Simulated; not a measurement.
`CO[Si](F)(S)Cl` + NH₃ → `CO[Si](N)(F)Cl` + H₂S  (ligand exchange at the Si–S bond)

Program: an electronic-structure code. Geometries: PBE0-D4/def2-TZVP. ΔE: electronic, gas phase. CBS: MP2 limit from def2 TZ/QZ plus the TZ coupled-cluster correction, frozen cores. This one scheme is used for every species. DFT in def2-TZVPP. B3LYP here is the variant with VWN-RPA as its local correlation; programs differ in this. Each species was taken in one conformer, which may not be the lowest.

(1) Is it downhill or uphill in electronic energy at CCSD(T)/CBS, and by how much? (Best estimate.)

(2) What do these levels give: PBE-D4, r2SCAN-D4, B3LYP-D4, ωB97X-V, B2PLYP, PBE, PBE0, HF/def2-TZVPP, MP2/def2-TZVPP, MP2/def2-QZVPP, SCS-MP2/def2-QZVPP, CCSD/CBS(def2)? (Best estimate.)

Largest T1 diagnostic among the species: 0.011.

Results:

(1) The calculation gave: Downhill: ΔE = -2.9 kcal/mol.

(2) The program gave: PBE-D4 -0.5, r2SCAN-D4 -2.4, B3LYP-D4 -3.2, ωB97X-V -3.5, B2PLYP -3.8, PBE -1.1, PBE0 -2.3, HF/def2-TZVPP -7.1, MP2/def2-TZVPP -2.7, MP2/def2-QZVPP -2.3, SCS-MP2/def2-QZVPP -3.3, CCSD/CBS(def2) -3.8 kcal/mol.

In def2-TZVPP, CCSD(T) changes the Hartree–Fock value by +3.5 kcal/mol (the triples alone add +0.9 kcal/mol) and MP2 changes it by +4.5 kcal/mol. The D4 term adds +1.0 kcal/mol with B3LYP and +0.6 kcal/mol with PBE0; it sums over pairs of atoms, weighted by their polarisabilities, and B3LYP, whose exchange is more repulsive, gets the larger term. From PBE to PBE0 (25 % exact exchange), in def2-TZVPP and without D4, ΔE moves by −1.2 kcal/mol.

Wall times of runs on species here (3 to 11 atoms): PBE0-D4/def2-TZVPP single point (4 runs), 0.25 to 3.4 s each on 2 to 4 threads, plus one NVIDIA H100 GPU for one of the runs; PBE0-D4/def2-TZVP relaxation (4 runs), 0.6 to 45 s each on 2 to 4 threads, plus one NVIDIA H100 GPU for one of the runs. They ran on AMD EPYC 7R13 or Arm Neoverse V2 (where recorded). Some hosts and some GPUs were shared with other jobs. The program was a development build.
